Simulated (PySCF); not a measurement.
A species of formula C5H10O3 has this rotational fingerprint, computed with PBE0/pcSseg-1 in PySCF (dipole) on a GFN2-xTB geometry, gas phase:

```
Rotational constants : A = 3623, B = 1041, C = 989.6 MHz
Dipole components    : |μa| = 0.25 D, |μb| = 0.47 D, |μc| = 0.30 D
Inertial defect      : -114.41 u·Å²
κ                    : -0.96
```

Task: Which candidate fits, each taken in the one conformer that was computed?
A. `[CH3:1][CH2:2][CH2:3][O:4][C:5](=[O:6])[O:7][CH3:8]` with C1–C2–C3–O4 180°, C2–C3–O4–C5 180°, C3–O4–C5–O6 0°, O4–C5–O7–C8 180°
B. `[CH3:1][O:2][C@H:3]([CH3:4])[O:5][C:6]([CH3:7])=[O:8]` with C1–O2–C3–C4 -171°, O2–C3–O5–C6 -104°, C3–O5–C6–C7 180°
C. `[CH3:1][O:2][C:3](=[O:4])[CH2:5][CH2:6][CH2:7][OH:8]` with C1–O2–C3–O4 1°, O2–C3–C5–C6 -153°, C3–C5–C6–C7 -159°, C5–C6–C7–O8 61°, C6–C7–O8–H 57°
D. `[CH3:1][O:2][C@@H:3]1[O:4][CH2:5][C@H:6]([CH3:7])[O:8]1` with C1–O2–C3–O4 -74°, O2–C3–O4–C5 -84°, C3–O4–C5–C6 -22°, O4–C5–C6–C7 122°, C5–C6–O8–C3 20°
E. `[CH3:1][O:2][CH2:3][CH2:4][CH2:5][C:6](=[O:7])[OH:8]` with C1–O2–C3–C4 -178°, O2–C3–C4–C5 61°, C3–C4–C5–C6 71°, C4–C5–C6–O7 7°, C5–C6–O8–H 180°

Result: E. It is COCCCC(=O)O, a near-prolate asymmetric top, point group C1. The candidates at the same level (rigid rotor, commonest isotopes):

```
               SMILES  A (MHz)  B (MHz)  C (MHz)  μa (D)  μb (D)  μc (D)  Δ (u·Å²)  point group                        rotor
    CO[C@H](C)OC(C)=O     2951     1484     1195    0.33    0.49    0.82    -88.71           C1               asymmetric top
          COC(=O)CCCO     5874    834.6    810.0    0.87    0.28    0.86    -67.68           C1  near-prolate asymmetric top
          COCCCC(=O)O     3623     1041    989.6    0.25    0.47    0.30   -114.41           C1  near-prolate asymmetric top
          CCCOC(=O)OC     8094    816.6    755.7    0.30    0.43    0.00    -12.61           Cs  near-prolate asymmetric top
CO[C@@H]1OC[C@H](C)O1     3493     1688     1488    0.18    0.33    1.22   -104.62           C1               asymmetric top
```

`CO[C@@H]1OC[C@H](C)O1` has B 62 % too high; `COC(=O)CCCO` has A 62 % too high; `CO[C@H](C)OC(C)=O` has B 43 % too high; `CCCOC(=O)OC` has A 123 % too high. No structure here is proved a minimum.

Timing: 5 timed runs behind this (PBE0/pcSseg-1 NMR shielding; inputs of 18 atoms) needed 24 to 28 s of wall time each (median 25 s), on one thread of AMD EPYC 9R14 or Arm Neoverse V1 (where recorded). Some hosts were shared, so the times are rough.
